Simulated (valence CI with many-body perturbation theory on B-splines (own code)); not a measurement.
# Mc¹⁰²⁺: calculated level list

Calculated by valence CI with perturbative core correlation (CI+MBPT): three valence electrons over a frozen Dirac-Fock core [Ne], a basis of 11 s, 11 p, 10 d, 8 f, 5 g, 2 h functions for each j, with the one-electron correlation potential Σ1 (screened to all orders), the two-electron term Σ2, the three-electron term Σ3, Breit, model QED; selected single and double excitations, second order for the rest, scaled by the run's own slope (own B-spline code, finite nucleus).

The last digits are not significant, and no measured levels were compared; by estimate large intervals hold to a few tenths of a per cent, small ones and those within an open d or f shell to about a per cent. The start configuration was taken from a lighter ion of the sequence.

Levels 136 to 167 of 167, with energies above the lowest level, (3s^2 3p1/2) J=1/2. "Leading %" is the weight of the configuration and term that name the level; weights of strongly mixed levels are sums over their largest components and can fall short, so below about 35 % the name and the second component can differ from the true leading terms, or belong to a minority configuration. In the jj column 3d3/2^4 stands for four electrons in 3d with j = 3/2. Lifetimes count E1, E2, E3, M1 and M2 decay at the calculated energies, and are blank where another channel may lead or the interval is too uncertain; long ones can be off by a factor of two.

```tsv
No.	Configuration	Term	J	E (× 10³ cm⁻¹)	Leading %	Second component	g	Lifetime	Leading jj
136	3s 3p 4f	4D	7/2	99082	34	27 % 3s 3p 4f 4F	1.185	612 as	3s 3p1/2 4f7/2 (100 %)
137	3p2 3d	2D	5/2	99142	73	18 % 3p2 3d 4D	1.178	2.51 fs	3p3/2^2 3d5/2 (100 %)
138	3p2 3d	2P	3/2	99249	46	24 % 3p2 3d 2D	1.183	2.44 fs	3p3/2^2 3d5/2 (100 %)
139	3p2 3d	2D	5/2	99301	51	24 % 3p2 3d 4P	1.186	2.47 fs	3p3/2^2 3d5/2 (100 %)
140	3s 3p 4f	2G	9/2	99308	43	31 % 3s 3p 4f 4G	1.160	611 as	3s 3p1/2 4f7/2 (100 %)
141	3s 3p 4f	2G	7/2	99351	38	30 % 3s 3p 4f 2F	1.071	614 as	3s 3p1/2 4f7/2 (100 %)
142	3s 3p 4f	2D	5/2	99354	42	28 % 3s 3p 4f 2F	1.074	618 as	3s 3p1/2 4f7/2 (99 %)
143	3d3	2D	3/2	100060	44	36 % 3d3 4F	0.749	2.09 fs	3d3/2^3 (100 %)
144	3p2 4d	2D	5/2	100530	38	17 % 3p2 4d 2F	1.181	1.26 fs	3p1/2^2 4d5/2 (98 %)
145	3p2 4f	2F°	5/2	101160	43	29 % 3p2 4f 4G°	0.838	574 as	3p1/2^2 4f5/2 (99 %)
146	3p 3d2	4G°	9/2	101580	61	21 % 3p 3d2 2G°	1.140	2.87 fs	3p3/2 3d3/2 3d5/2 (100 %)
147	3p 3d2	4F°	7/2	101670	33	24 % 3p 3d2 4D°	1.180	2.81 fs	3p3/2 3d3/2 3d5/2 (100 %)
148	3p 3d2	2H°	11/2	101820	76	24 % 3p 3d2 4G°	1.098	3.00 fs	3p3/2 3d3/2 3d5/2 (100 %)
149	3p 3d2	2F°	5/2	101860	36	25 % 3p 3d2 4D°	1.145	2.78 fs	3p3/2 3d3/2 3d5/2 (100 %)
150	3p 3d2	4D°	3/2	101860	45	38 % 3p 3d2 2D°	1.048	2.75 fs	3p3/2 3d3/2 3d5/2 (100 %)
151	3p 3d2	2S°	1/2	101870	40	25 % 3p 3d2 4P°	1.545	2.73 fs	3p3/2 3d3/2 3d5/2 (100 %)
152	3p 3d2	4D°	5/2	101870	49	26 % 3p 3d2 4P°	1.297	2.79 fs	3p3/2 3d3/2 3d5/2 (100 %)
153	3p 3d2	2G°	7/2	101930	43	19 % 3p 3d2 4D°	1.059	2.86 fs	3p3/2 3d3/2 3d5/2 (100 %)
154	3p 3d2	2G°	7/2	102100	38	24 % 3p 3d2 4F°	1.091	2.81 fs	3p3/2 3d3/2 3d5/2 (100 %)
155	3p 3d2	2D°	5/2	102110	45	20 % 3p 3d2 4D°	1.153	2.77 fs	3p3/2 3d3/2 3d5/2 (100 %)
156	3p2 4f	2F°	7/2	102120	38	17 % 3p2 4f 4F°	1.125	614 as	3p1/2^2 4f7/2 (99 %)
157	3p 3d2	2G°	9/2	102150	69	18 % 3p 3d2 2H°	1.055	2.89 fs	3p3/2 3d3/2 3d5/2 (100 %)
158	3p 3d2	2P°	3/2	102170	33	30 % 3p 3d2 4S°	1.317	2.73 fs	3p3/2 3d3/2 3d5/2 (100 %)
159	3p 3d2	2D°	3/2	102310	54	17 % 3p 3d2 4P°	1.035	2.78 fs	3p3/2 3d3/2 3d5/2 (100 %)
160	3p 3d2	2F°	5/2	102370	72	18 % 3p 3d2 2D°	0.918	2.78 fs	3p3/2 3d3/2 3d5/2 (100 %)
161	3p 3d2	2P°	1/2	102430	72	13 % 3p 3d2 4D°	0.651	2.77 fs	3p3/2 3d3/2 3d5/2 (100 %)
162	3d3	4F	5/2	104900	76	21 % 3d3 2D	1.039	3.13 fs	3d3/2^2 3d5/2 (100 %)
163	3d3	2H	9/2	104990	52	40 % 3d3 2G	0.991	3.26 fs	3d3/2^2 3d5/2 (100 %)
164	3d3	4P	3/2	104990	38	36 % 3d3 4F	1.117	3.10 fs	3d3/2^2 3d5/2 (100 %)
165	3d3	2G	7/2	105030	50	27 % 3d3 2F	1.000	3.19 fs	3d3/2^2 3d5/2 (100 %)
166	3d3	4P	1/2	105070	54	46 % 3d3 2P	1.722	3.07 fs	3d3/2^2 3d5/2 (100 %)
167	3d3	2D	5/2	105460	56	25 % 3d3 2F	1.159	3.10 fs	3d3/2^2 3d5/2 (100 %)
```

Where two levels of one J and parity lie close, their mixing, g and order are uncertain.

Timing: the calculation behind this needed 44 s (wall time) on one thread of AMD EPYC 9R45 (Zen 5). The host was shared, so the time is rough.
